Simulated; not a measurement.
Trial structure: H6NSi2 (intended: SMILES [SiH3][N][SiH3]), positions of Si1 and N2 exchanged.

```xyz
9

Si     0.0179     0.0847    -0.1808
N      1.6594    -0.2080     0.0678
Si    -1.6580     0.2093    -0.0726
H      2.1222    -1.0979    -1.0061
H      2.3601     1.0801    -0.0051
H      1.8931    -0.8381     1.3716
H     -2.1845    -0.6306     1.0112
H     -2.2209    -0.2202    -1.3605
H     -1.9894     1.6208     0.1745
```
Charge 0, spin multiplicity 2.

**Question.** Where does a relaxation with B3LYP (VWN5)/def2-TZVP, unrestricted take it?

**Answer.** After 35 energy evaluations the energy has fallen by 275.4 kcal/mol and it rearranges. Against the start: Newly counted as bonds: N2–H4 (1.47 → 1.02 Å), N2–H5 (1.47 → 1.02 Å), N2–H6 (1.47 → 1.02 Å). The end point (Cs): minimum.

Final geometry:
```xyz
9

Si     0.3459    -0.3693    -1.5651
N      1.6166    -0.2079     0.1066
Si    -1.5243     0.1819    -0.1781
H      2.5693    -0.4138    -0.1786
H      1.6011     0.7288     0.5030
H      1.3575    -0.8628     0.8406
H     -1.7354    -0.7562     0.9732
H     -2.7845     0.1673    -0.9711
H     -1.4463     1.5321     0.4695
```

Another start of this set ends 15.1 kcal/mol lower at this level (the intended structure, SMILES [SiH3][N][SiH3]). At the end point <S²> = 0.76. Bonds are judged by distance (1.2 times the sum of covalent radii, 1.32 for bridging hydrogen, 1.5 where pieces are held stiffly; atoms across a flat four-ring of two O, N, S or halogen bridges, and doubly bridged s-block atoms, are not joined).
